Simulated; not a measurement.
Problem. These are the eigenvalues of the occupied orbitals of an atom or ion with whole-number occupations (Ry). Calculated with a radial shooting solver on a logarithmic mesh with Libxc functionals: Dirac Kohn-Sham, exchange-only PBE, spin-unpolarised, spherical densities, finite nucleus; Fermi nuclear charge, rms radius of each element as measured or else 0.836 A^(1/3) + 0.57 fm.

1s1/2: -12356.39

Which element is it, and in what charge state? The configuration may be excited. Open shells, if any, fill j = l - 1/2 first.

Solution. Z = 102, nobelium, charge +101: No101+ in 1s1. The 1s level, -6178.2 hartree, gives Z - s = 111.2 by -(Z - s)^2/2, which with screening and relativity narrows Z to a few neighbours, and the depths must fix Z and the occupations together.

Cost: the calculation behind this took 0.01 s of wall time on one thread (processor not recorded).
